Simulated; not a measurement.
Gas-phase electronic energies from the program, PBE0-D4/def2-TZVP geometries. CBS: MP2 limit from def2 TZ/QZ plus the TZ coupled-cluster correction, frozen cores. This one scheme is used for every species. DFT in def2-TZVPP. For Ge outer-core shells are correlated without core-valence functions, which leaves a few kJ/mol of doubt a bond. Scalar relativity is left out up to krypton. One conformer a species, not always the lowest.

Reaction (ligand exchange at a Ge–S bond): `[CH3][GeH]([F])[SH]` + `CCO` → `CC[O][GeH]([CH3])[F]` + H₂S

```json
{"level": "ωB97M-V", "ΔE (eV)": "0.06"}
{"level": "CCSD/def2-TZVPP", "ΔE (eV)": "-0.01"}
{"level": "MP2/CBS(def2)", "ΔE (eV)": "0.05"}
{"level": "CCSD/CBS(def2)", "ΔE (eV)": "0.03"}
```

(1) What does CCSD(T)/CBS give? (An estimate is asked.)

Largest T1 diagnostic among the species: 0.011.

Answers

(1) The program gave: +0.03 eV. The listed levels differ from it by 0.03, -0.04, 0.02, 0.00 eV.

CCSD(T)/CBS has its own doubt, a few kJ/mol and more with outer-core shells, so smaller differences from it don't rank the levels.

Wall-clock times of runs on species here: PBE0-D4/def2-TZVP vibrational analysis (3 runs), 2.9 to 63 s each. They ran on 2 to 4 threads of Intel Xeon Platinum 8581C (where recorded). Some shared hosts; development build.
